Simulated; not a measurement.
A set of 12 reactions (ligand exchange), with CCSD(T)/CBS values in kJ/mol:

| reaction | ΔE |
| --- | --- |
| `CB(F)C[SiH3]` + H–F → `FB(F)C[SiH3]` + CH₄ | -147.8 |
| `O[SiH](F)CF` + H₂S → `O[SiH](S)CF` + H–F | 84.1 |
| `N[SiH]([SiH3])[InH2]` + `OBF` → `FB[O][InH2]` + `N[SiH2][SiH3]` | -43.1 |
| `C[Si](C)(C)[AlH2]` + `N=CO` → `N=C[O][AlH2]` + `C[SiH](C)C` | -136.7 |
| `CB(F)C[SiH3]` + NH₃ → `CB(N)C[SiH3]` + H–F | 20.3 |
| `C=C1O[SiH]1OC` + NH₃ → `C=C1O[SiH]1N` + CH₃OH | 31.0 |
| `C=N[SiH](O)[SiH3]` + H–F → `O[SiH](F)[SiH3]` + `C=N` | -97.5 |
| `F[SiH](Cl)N[SiH3]` + HCl → `[SiH3]N[SiH](Cl)Cl` + H–F | 47.0 |
| `SB[CH2][GaH2]` + `OC(F)F` → `FC(F)[O][GaH2]` + `CBS` | -51.8 |
| `O[SiH](F)CF` + `N[SiH3]` → `O[SiH](F)N[SiH3]` + `CF` | -102.2 |
| `SB[CH2][GaH2]` + H₂S → `SBS` + `[CH3][GaH2]` | -34.8 |
| `C[O][Sb]([F])[SiH3]` + H–F → `[F][Sb]([F])[SiH3]` + CH₃OH | -20.0 |

Computed with an electronic-structure code on PBE0-D4/def2-TZVP structures; ΔE is electronic, products minus reactants. CBS: MP2 limit from def2 TZ/QZ plus the TZ coupled-cluster correction, frozen cores. This one scheme is used for every species. DFT in def2-TZVPP. B3LYP here is the variant with VWN-RPA as its local correlation; programs differ in this. Elements past krypton have def2 core potentials. For Ga, In, Sb outer-core shells are correlated without core-valence functions, which leaves a few kJ/mol of doubt a bond. Scalar relativity is left out up to krypton. One conformer a species, not always the lowest. Close contacts that the SMILES don't draw, and that count in the energies: Ga···S 2.64 Å in `SB[CH2][GaH2]`; Ga···F 2.23 Å in `FC(F)[O][GaH2]`.

(1) Give the mean, mean absolute and largest difference (level minus CCSD(T)/CBS, kJ/mol) for: PBE-D4, r2SCAN-D4, PBE0-D4, B3LYP-D4, ωB97X-V, B2PLYP, PBE, r2SCAN, MP2/def2-TZVPP, HF/def2-QZVPP, MP2/def2-QZVPP, SCS-MP2/def2-QZVPP, MP2/CBS(def2), CCSD/CBS(def2). (An estimate is asked.)

The largest T1 diagnostic in the set is 0.016, for `FB[O][InH2]` (customary mark 0.02).

CCSD(T)/CBS is a level of theory with its own doubt, and the functionals carry their triple-zeta basis error, so these figures describe this set and don't rank the functionals.

Results:

(1) The calculation gave: 
```csv
level,mean,mean absolute,largest
PBE-D4,3.3,8.5,23.8
r2SCAN-D4,-0.5,5.2,-10.9
PBE0-D4,2.4,7.2,21.2
B3LYP-D4,-1.4,5.8,-13.4
ωB97X-V,-2.0,6.2,-15.4
B2PLYP,-2.9,7.9,-17.0
PBE,2.1,8.2,21.6
r2SCAN,-0.9,6.1,-12.6
MP2/def2-TZVPP,-0.6,3.0,8.6
HF/def2-QZVPP,-9.2,21.5,-42.4
MP2/def2-QZVPP,-0.9,3.0,-7.9
SCS-MP2/def2-QZVPP,-2.8,4.5,-10.6
MP2/CBS(def2),-0.9,4.0,-7.2
CCSD/CBS(def2),-1.0,2.7,-4.7
```

Wall times of runs on species here (2 to 16 atoms): PBE-D4/def2-TZVPP single point (37 runs), 0.2 to 7.5 s each; B3LYP-D4/def2-TZVPP single point (37 runs), 0.25 to 11 s each; wB97X-V/def2-TZVPP single point (37 runs), 0.4 to 15 s each; MP2/def2-QZVPP single point (25 runs), 7.5 to 55 s each; PBE0-D4/def2-TZVP relaxation (37 runs), 0.6 s to 7.6 min each; PBE0-D4/def2-TZVP vibrational analysis (34 runs), 1.2 s to 5.8 min each. They ran on 2 to 4 threads of various AMD EPYC, Arm Neoverse and Intel Xeon processors (where recorded). Some hosts were shared, and the program was a development build.
